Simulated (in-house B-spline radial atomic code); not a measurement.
No5+: [Ar] (3d3/2)4 (3d5/2)5 4s2 4p6 4d10 4f14 5s2 5p6 5d10 5f12 6s2 6p6 (with a hole in an inner shell)

All numbers are computed (Dirac-Hartree-Fock, average of the jj configuration; Fermi nucleus of rms radius 5.89892 fm) with an all-electron radial atomic-structure program (B-spline basis), not measured.

Effective charges: Z_r = [3n² - l(l+1)]/(2<r>) from the radius, Z_e = n√(-2ε) from the energy, and Slater's rules. Values are occupation-weighted means over j. An effective charge above Z reflects the relativistic contraction of the inner shells.

```tsv
shell	electrons	ε (eV)	<r> (bohr)	Z_r	Z_e	Slater
1s	2	-150590	0.01162	129.09	105.21	101.70
2s	2	-29666	0.04781	125.49	93.39	97.85
2p	6	-24372	0.04585	109.05	84.65	97.85
3s	2	-7924.7	0.1249	108.06	72.40	90.75
3p	6	-6444.8	0.1304	95.89	65.29	90.75
3d	9	-5096.9	0.1212	86.61	58.06	81.20
4s	2	-2250.1	0.2683	89.45	51.44	75.10
4p	6	-1752.2	0.29	79.30	45.39	75.10
4d	10	-1236.1	0.3015	69.66	38.13	63.85
4f	14	-765.42	0.2897	62.14	30.00	52.45
5s	2	-594.31	0.5444	68.88	33.05	45.35
5p	6	-428.12	0.6105	59.79	28.05	45.35
5d	10	-245.66	0.705	48.93	21.25	31.85
6s	2	-141.9	1.17	46.14	19.38	15.05
6p	6	-95.629	1.401	37.82	15.91	15.05
5f	12	-84.828	0.9156	34.40	12.48	21.15
```

The least bound orbital is 5f7/2 at -83.42 eV, while the most diffuse is 6p3/2 (<r> = 1.471 bohr against 0.9259 bohr): energy order and size order differ. The part-filled 3d shell lies below the filled 6p shell in orbital energy.

For the 1s electron the small component carries 16.3 % of the norm, the zero-frequency Breit interaction raises the level by 739.8 eV, self-energy by 541.2 eV, and vacuum polarisation lowers it by 159.3 eV.

Time and hardware: the run behind this took 2.8 s of wall time on one thread (processor not recorded).
